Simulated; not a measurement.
Pulling on the O4–H5 bond in GaH5O2 (SMILES O.[OH][GaH2]) (multiplicity 1 held, fragments rigid). Energies count from the point at 0.961 Å.
Geometry at that point (charge 0, multiplicity 1):
```xyz
8

Ga     0.4684    -0.2602    -0.1640
H      0.8584    -1.5572     0.6207
H      1.4224     0.7688    -0.8582
O     -1.2645    -0.2066    -0.8197
H     -1.7315    -1.0457    -0.7851
O     -0.4406     1.0721     1.3246
H     -1.2664     0.9820     0.8045
H     -0.1617     1.9942     1.2641
```

R- and RO- levels are restricted; in cc, def2 and unpolarised 6-31G sets they are followed outwards from rest. Unrestricted levels (U-) break spin symmetry where that is lower. Active spaces are followed from a long bond inwards. Curves can end on different states.

Cores are frozen in the correlated methods. Filled d and f shells under p-block atoms count as core.

Run with an electronic-structure code (Gaussian basis) for Hartree–Fock, density functionals and correlated methods. Values without a source in brackets are computed.

Energies in kcal/mol.

| R (Å) | U-HF/cc-pVDZ | R-MP2/cc-pVDZ | R-SCS-MP2/cc-pVDZ | U-CCSD/cc-pVDZ | U-CCSD(T)/cc-pVDZ | FIC-MRCISD+Q on CASSCF(4,3)/cc-pVDZ |
|---|---|---|---|---|---|---|
| 0.769 | 33.7 | 38.8 | 38.8 | 38.3 | 38.7 | 38.2 |
| 0.865 | 5.4 | 7.9 | 7.9 | 7.7 | 7.9 | 7.8 |
| 0.961 | 0.0 | 0.0 | 0.0 | 0.0 | 0.0 | 0.0 |
| 1.057 | 6.6 | 4.1 | 4.0 | 4.3 | 4.0 | 4.2 |
| 1.153 | 19.1 | 14.3 | 14.1 | 14.5 | 14.0 | 14.2 |
| 1.297 | 42.5 | 34.1 | 33.6 | 34.0 | 33.0 | 33.4 |
| 1.441 | 63.7 | 54.8 | 53.9 | 54.2 | 52.8 | 52.8 |
| 1.682 | 78.3 | 85.5 | 83.7 | 83.3 | 80.4 | 79.2 |
| 1.922 | 82.5 | 109.2 | 106.2 | 102.1 | 99.8 | 96.3 |
| 2.210 | 83.6 | 128.6 | 123.9 | 110.8 | 110.8 | 106.9 |
| 2.595 | 83.7 | 141.3 | 133.9 | 113.0 | 113.7 | 111.9 |
| 3.075 | 83.7 | 141.6 | 130.2 | 113.4 | 114.2 | 113.4 |

Doubts at one or more of the structures used: a spin-contaminated determinant (U-HF/cc-pVDZ, U-CCSD/cc-pVDZ, U-CCSD(T)/cc-pVDZ); a restricted determinant that unrestricted orbitals would lower (R-MP2/cc-pVDZ, R-SCS-MP2/cc-pVDZ); T1 above 0.05 (U-CCSD/cc-pVDZ, U-CCSD(T)/cc-pVDZ); active orbitals that take no part (FIC-MRCISD+Q on CASSCF(4,3)/cc-pVDZ).

The program is a quantum-chemistry and plane-wave code.
